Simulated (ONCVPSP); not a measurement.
PBEsol ONCV dataset for platinum, scalar-relativistic all-electron reference.

ONCVPSP 4.0.1 input, shortened (lines: element, Z, core and valence counts, functional; n l f; lmax; l rc ep ncon nbas qcut; lloc lpopt rc5 dvloc0; l nproj debl; icmod fcfact rcfact), PBEsol, scalar-relativistic:

```
  Pt 78.00    9    5  -116133      upf
    1    0    2.00
    2    0    2.00
    2    1    6.00
    3    0    2.00
    3    1    6.00
    3    2   10.00
    4    0    2.00
    4    1    6.00
    4    2   10.00
    4    3   14.00
    5    0    2.00
    5    1    6.00
    5    2    9.00
    6    0    1.00
    3
    0    1.45    0.00    5    8    9.30
    1    1.35    0.00    4    9   10.70
    2    1.85    0.00    4    9    8.40
    3    1.00    0.00    4    9   15.80
    4    5    0.90    0.00
    0    2    3.20
    1    2    0.50
    2    2    2.00
    3    2    3.30
    1    0.40    0.00
```

All-electron outer shells of the reference configuration (PBEsol, scalar-relativistic, ld1.x):

```json
{"shell": "4d", "level (eV)": "-306.68", "outermost node (bohr)": "0.20", "outermost maximum (bohr)": "0.42"}
{"shell": "5s", "level (eV)": "-101.88", "outermost node (bohr)": "0.49", "outermost maximum (bohr)": "0.87"}
{"shell": "4f", "level (eV)": "-70.14", "outermost node (bohr)": "–", "outermost maximum (bohr)": "0.38"}
{"shell": "5p", "level (eV)": "-56.04", "outermost node (bohr)": "0.53", "outermost maximum (bohr)": "0.98"}
{"shell": "5d", "level (eV)": "-6.17", "outermost node (bohr)": "0.57", "outermost maximum (bohr)": "1.26"}
{"shell": "6s", "level (eV)": "-5.70", "outermost node (bohr)": "1.14", "outermost maximum (bohr)": "2.38"}
```

(1) Is a potential produced?

## Answers

(1) No. ONCVPSP 4.0.1 stopped with "ERROR pspot: first pseudo wave function has node, program will stop": the optimised pseudo-wave of the first projector has a node, so the radial equation cannot be inverted for a potential. It happened in the s channel.

Cost: the ONCVPSP run behind this lasted 0.32 s of wall time on one thread (processor not recorded).
